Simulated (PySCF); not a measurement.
[W(NCS)(CO)5]-, C₆NO₅SW (charge -1 and singlet state).
Cartesian coordinates in Å at the PBE0-D3(BJ)/def2-SVP level; atoms count from 1:
```xyz
14
C6NO5SW angstrom
W      0.0016    0.0005   -0.3442
N      0.0002   -0.0042    1.8301
C     -0.0087   -0.0125    3.0103
S     -0.0210   -0.0237    4.6319
C     -0.0005    0.0000   -2.3389
O     -0.0023   -0.0035   -3.5013
C      2.0623   -0.0206   -0.3750
O      3.2094   -0.0348   -0.4515
C     -2.0594    0.0203   -0.3694
O     -3.2068    0.0327   -0.4395
C      0.0209    2.0610   -0.3655
O      0.0310    3.2088   -0.4289
C     -0.0177   -2.0603   -0.3709
O     -0.0284   -3.2075   -0.4440
```

Jobs on this species (14 atoms, 174 electrons) with PySCF (density fitting). Hardware of each: one thread of an Arm Neoverse V2, shared host. Times come from a shared host and carry two figures at best. Peak memory is the resident size of the whole Python process, interpreter and libraries included.

```json
{"level and settings": "PBE0/pcSseg-1 (def2-TZVP on W)", "work": "shieldings, charges and field gradients, density and orbital grids written", "basis functions": "268", "SCF cycles": "?", "wall time": "?", "peak memory": "?"}
{"level and settings": "PBE0/def2-SVPD", "work": "10 singlets by full TDDFT, 4 Tamm–Dancoff triplets, polarisability, density and orbital grids written", "basis functions": "317", "SCF cycles": "?", "wall time": "?", "peak memory": "?"}
{"level and settings": "PBE0-D3(BJ)/def2-SVP, grid level 1", "work": "geometry optimisation from a GFN2-xTB start shaken at random", "basis functions": "218", "SCF cycles": "76", "wall time": "5.0 min", "peak memory": "1.4 GiB"}
{"level and settings": "B3LYP/pcSseg-1 (def2-TZVP on W)", "work": "shieldings", "basis functions": "268", "SCF cycles": "15", "wall time": "71 s", "peak memory": "1.5 GiB"}
```

**Question.** Fill in the missing figures.

**Answer.** 
- PBE0/pcSseg-1 (def2-TZVP on W); shieldings, charges and field gradients, density and orbital grids written: 87 s, 1.5 GiB, 14 SCF cycles
- PBE0/def2-SVPD; 10 singlets by full TDDFT, 4 Tamm–Dancoff triplets, polarisability, density and orbital grids written: 2.3 min, 1.6 GiB, 14 SCF cycles

**Question.** What do all jobs in the table cost together?

**Answer.** About 9.9 min; the longest takes about 50 % of that, and about 4.2 times as long as the shortest.
